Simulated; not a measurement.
Species: Au2+. Configuration: [Kr] 4d10 4f14 5s2 5p5.75 5d9 5f0.25 (fractional occupations, a model configuration). Method: Dirac Kohn-Sham, PBEsol, spin-unpolarised, spherical densities, point nucleus; open shells are shared between the two j in proportion to 2j + 1; computed with a radial shooting solver on a logarithmic mesh with Libxc functionals.

Unscreened Slater integrals over Kohn-Sham orbitals (cm^-1). Large and small components are both included.

| integral | value |
|---|---|
| F0(5f7/2,5f7/2) | 30286 |
| F2(5f7/2,5f7/2) | 16100 |
| F4(5f7/2,5f7/2) | 10566 |
| F6(5f7/2,5f7/2) | 7758.5 |
| F0(5f7/2,5f5/2) | 30302 |
| F2(5f7/2,5f5/2) | 16101 |
| F4(5f7/2,5f5/2) | 10564 |
| G2(5f7/2,5f5/2) | 16101 |
| G4(5f7/2,5f5/2) | 10564 |
| G6(5f7/2,5f5/2) | 7757.1 |
| F0(5f7/2,5d5/2) | 38979 |
| F2(5f7/2,5d5/2) | 5162.3 |
| F4(5f7/2,5d5/2) | 1797.6 |
| G1(5f7/2,5d5/2) | 2228.2 |
| G3(5f7/2,5d5/2) | 1284.6 |
| G5(5f7/2,5d5/2) | 882.56 |
| F0(5f7/2,5d3/2) | 39001 |
| F2(5f7/2,5d3/2) | 4883.8 |
| G3(5f7/2,5d3/2) | 1152.5 |
| G5(5f7/2,5d3/2) | 792.44 |
| F0(5f5/2,5f5/2) | 30319 |
| F2(5f5/2,5f5/2) | 16102 |
| F4(5f5/2,5f5/2) | 10563 |
| F0(5f5/2,5d5/2) | 39046 |
| F2(5f5/2,5d5/2) | 5197.9 |
| F4(5f5/2,5d5/2) | 1818.4 |
| G1(5f5/2,5d5/2) | 2271.8 |
| G3(5f5/2,5d5/2) | 1308.3 |
| G5(5f5/2,5d5/2) | 898.44 |
| F0(5f5/2,5d3/2) | 39069 |
| F2(5f5/2,5d3/2) | 4918.5 |
| G1(5f5/2,5d3/2) | 2038.2 |
| G3(5f5/2,5d3/2) | 1175.5 |
| F0(5d5/2,5d5/2) | 132730 |
| F2(5d5/2,5d5/2) | 68763 |
| F4(5d5/2,5d5/2) | 45501 |
| F0(5d5/2,5d3/2) | 134980 |
| F2(5d5/2,5d3/2) | 69900 |
| G2(5d5/2,5d3/2) | 69803 |
| G4(5d5/2,5d3/2) | 46221 |
| F0(5d3/2,5d3/2) | 137370 |
| F2(5d3/2,5d3/2) | 71229 |

The calculation behind this took 0.46 s of wall time on one thread (processor not recorded).
